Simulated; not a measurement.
Program: an electronic-structure code. Geometries: PBE0-D4/def2-TZVP. ΔE: electronic, gas phase. CCSD(T)/CBS adds triple-zeta CCSD(T) − MP2 to the extrapolated MP2 energy (def2 sets, frozen cores). This one scheme is used for every species. Functionals use def2-TZVPP. Elements past krypton have def2 core potentials. For In outer-core shells are correlated without core-valence functions, which leaves a few kJ/mol of doubt a bond. Each species was taken in one conformer, which may not be the lowest.

Reaction (ligand exchange at the In–C bond): `C=[CH][In]([F])[Cl]` + H–F → `[F][In]([F])[Cl]` + `C=C`

```json
{"level": "r2SCANh-D4", "ΔE (kcal/mol)": "-10.1"}
{"level": "ωB97M-V", "ΔE (kcal/mol)": "-9.9"}
```

**Question.** What does CCSD(T)/CBS give? (Best estimate.)

**Answer.** Computed: -8.4 kcal/mol. The listed levels differ from it by -1.7, -1.5 kcal/mol.

Largest T1 diagnostic among the species: 0.016.

In def2-TZVPP, CCSD(T) changes the Hartree–Fock value by +6.6 kcal/mol (the triples alone add +0.5 kcal/mol) and MP2 changes it by +8.2 kcal/mol. From r2SCAN to r2SCAN0 (25 % exact exchange), in def2-TZVPP and without D4, ΔE moves by +1.4 kcal/mol.

CCSD(T)/CBS has its own doubt, a few kJ/mol and more with outer-core shells, so smaller differences from it don't rank the levels.

Wall-clock times of runs on species here (2 to 8 atoms): PBE0-D4/def2-TZVPP single point (4 runs), 0.15 to 3.2 s each; PBE0-D4/def2-TZVP vibrational analysis (4 runs), 1.2 s to 2 min each. They ran on 2 to 4 threads of AMD EPYC 7R13 (where recorded). Some hosts were shared with other jobs. The program was a development build.
